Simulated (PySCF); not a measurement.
# Telling isomers of C7H10N2 apart by NMR

- geometry from GFN2-xTB
- GIAO PBE0/pcSseg-1 shieldings
- program: PySCF
- gas phase, one computed conformer, non-relativistic, rapidly exchanging positions averaged

Chemical shifts δ = σref − σ; ¹H (31.72 ppm) and ¹³C (186.93 ppm) against TMS, all at this level. Where no couplings were computed, multiplicities follow the n + 1 count of equivalent neighbours, and m marks all less simple cases (inequivalent or close neighbours, rings, F or P nearby). Shifts are as computed. Against solution values, carbons near 30 ppm lie about +3 ppm off and those near 130 ppm about +5 ppm. Of 1211 compounds with measured shifts, 218 miss one by over three times the rms of a fit or turn the order of signals round; such compounds aren't used in these exercises. OH and NH positions are gas-phase values without hydrogen bonding to other molecules.

(1) Tabulate the signals of `C=C(CCC)/N=C/C#N`, `Cc1ccccc1NN`, `CCc1nnccc1C`, `CCc1cc(C)cnn1` and their relative energies.

(2) What is the quickest way to tell C=C(CCC)/N=C/C#N from CCc1nnccc1C?

(3) What is the quickest way to tell Cc1ccccc1NN from CCc1nnccc1C?

(4) What is the quickest way to tell C=C(CCC)/N=C/C#N from CCc1cc(C)cnn1?

Answers

(1) 
```tsv
SMILES	carbon types	δC	δH	E rel. (kcal/mol)
C=C(CCC)/N=C/C#N	2×C 1×CH 3×CH2 1×CH3	168.6, 130.4, 121.1, 100.2, 44.5, 30.0, 17.2	7.33 (s, 1H), 4.53 (m, 1H), 4.45 (m, 1H), 2.12 (m, 2H), 2.00 (m, 2H), 1.13 (t, 3H)	26.0
Cc1ccccc1NN	2×C 4×CH 1×CH3	150.9, 136.1, 133.4, 120.9, 120.0, 107.8, 19.2	7.42 (m, 1H), 7.32 (d, 1H), 6.83 (m, 1H), 6.47 (d, 1H), 4.76 (br s, 1H), 3.06 (br s, 2H), 2.13 (s, 3H)	0.0
CCc1nnccc1C	2×C 2×CH 1×CH2 2×CH3	164.8, 154.4, 139.9, 130.4, 30.7, 21.2, 12.5	9.35 (d, 1H), 7.17 (d, 1H), 2.87 (q, 2H), 2.33 (s, 3H), 1.84 (t, 3H)	2.8
CCc1cc(C)cnn1	2×C 2×CH 1×CH2 2×CH3	169.5, 155.0, 141.2, 129.5, 35.4, 21.1, 20.1	9.34 (s, 1H), 7.17 (s, 1H), 3.11 (q, 2H), 2.41 (s, 3H), 1.32 (t, 3H)	2.4
```

Energies are electronic energies at PBE0/pcSseg-1 on these geometries, without zero-point or thermal terms, each for the one conformer computed, which needn't be the lowest.

(2) Both give the same number of carbon signals, but DEPT or the intensities differ. The first has a terminal =CH2 carbon at 100.2 ppm, the second an aromatic CH next to a ring nitrogen at 154.4 ppm. Their most deshielded carbons lie at 168.6 and 164.8 ppm. In the proton spectra the most deshielded non-exchanging signals are 7.33 (s, 1H) and 9.35 (d, 1H).

(3) Both give the same number of carbon signals, but DEPT or the intensities differ. The first has an aromatic CH at 107.8 ppm, the second an sp3 CH2 on an aromatic ring at 30.7 ppm. Their most deshielded carbons lie at 150.9 and 164.8 ppm. In the proton spectra the most deshielded non-exchanging signals are 7.42 (m, 1H) and 9.35 (d, 1H).

(4) Both give the same number of carbon signals, but DEPT or the intensities differ. The first has a terminal =CH2 carbon at 100.2 ppm, the second an aromatic CH next to a ring nitrogen at 155.0 ppm. Their most deshielded carbons lie at 168.6 and 169.5 ppm. In the proton spectra the most deshielded non-exchanging signals are 7.33 (s, 1H) and 9.34 (s, 1H).

Cost: 4 timed runs behind this (PBE0/pcSseg-1 NMR shielding; inputs of 19 atoms) took 30 to 92 s of wall time each, on one thread of AMD EPYC 9R14 or Arm Neoverse V1 (where recorded). Some hosts were shared with other jobs.
